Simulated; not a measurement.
Species: Hs1.5+. Configuration: [Rn] 5f14 6d5 7s1.5 (fractional occupations, a model configuration). Calculated with a radial shooting solver on a logarithmic mesh with Libxc functionals: scalar-relativistic Kohn-Sham, r2SCAN, spin-unpolarised, spherical densities, finite nucleus; meta-GGA in the generalised Kohn-Sham scheme; Fermi nuclear charge, rms radius 5.97 fm (estimated from 0.836 A^(1/3) + 0.57 fm).

Unscreened Slater integrals over Kohn-Sham orbitals (cm^-1).

integral    value
F0(6d,6d)  103820
F2(6d,6d)   54858
F4(6d,6d)   36513
F0(6d,7s)   86690
G2(6d,7s)   31585
F0(6d,5f)  130650
F2(6d,5f)   38124
F4(6d,5f)   18907
G1(6d,5f)   14142
G3(6d,5f)   12225
G5(6d,5f)  9715.2
F0(6d,6p)  120690
F2(6d,6p)   57982
G1(6d,6p)   64241
G3(6d,6p)   40309
F0(7s,7s)   77824
F0(7s,5f)   99076
G3(7s,5f)  4588.0
F0(7s,6p)   94198
G1(7s,6p)   10909
F0(5f,5f)  248070
F2(5f,5f)  125710
F4(5f,5f)   83414
F6(5f,5f)   61817
F0(5f,6p)  178940
F2(5f,6p)   73095
G2(5f,6p)   37738
G4(5f,6p)   29503
F0(6p,6p)  153010
F2(6p,6p)   83783

Derived for the open shells (J is the average intra-shell exchange parameter used in DFT+U). 6d: Racah B = F2/49 - 5 F4/441 = 705.6 cm^-1, C = 35 F4/441 = 2898 cm^-1, C/B = 4.11, F4/F2 = 0.666, J = (F2 + F4)/14 = 6527 cm^-1.

The run behind this took 0.16 s on one thread (processor not recorded).
